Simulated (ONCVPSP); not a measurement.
# LDA (Perdew-Wang 92) ONCV dataset for Mn (Z = 25), fully relativistic all-electron reference.

- Element: Mn (Z = 25)
- Generator: ONCVPSP 4.0.1
- Type: optimised norm-conserving Vanderbilt (ONCV)
- Functional: LDA (Perdew-Wang 92)
- Relativity: fully relativistic
- Frozen core: [Ne] 3s2
- Valence charge: 13
- Reference configuration: 3p6 3d5 (charge +2)
- Partial waves: s scattering state at 0.14 Ha: rc 1.45 bohr, ncon 4, nbas 9, qcut 5 1/bohr, 1 projector; 3p: rc 1.00 bohr, ncon 4, nbas 9, qcut 9.8 1/bohr, 2 projectors, debl 1.8 Ha; 3d: rc 1.95 bohr, ncon 3, nbas 8, qcut 8.5 1/bohr, 2 projectors, debl 4 Ha; f scattering state at 0.29 Ha: rc 1.55 bohr, ncon 4, nbas 8, qcut 7.6 1/bohr, 2 projectors, debl 1.1 Ha
- Local potential: polynomial inside 0.95 bohr (lpopt 5, dvloc0 6 Ha)
- Core correction: Teter function fitted to the true core (icmod 2), fcfact 0.55

Open shells are filled in proportion to 2j + 1.

All-electron outer shells of the reference configuration (LDA (PZ), scalar-relativistic, ld1.x):

```
shell  level (eV)  outermost node (bohr)  outermost maximum (bohr)
   3p      -72.40                   0.31                      0.75
   3d      -24.62                      –                      0.75
```

(1) Does this generation succeed?

Answers

(1) No. ONCVPSP 4.0.1 stopped with "optimize: ERROR ps0norm > uunorm, code will stop": the continuity conditions at rc already need more norm inside rc than the all-electron wave has, so norm conservation cannot be met. It happened in the s channel.

Cost: the ONCVPSP run behind this lasted 0.27 s of wall time on one thread (processor not recorded).
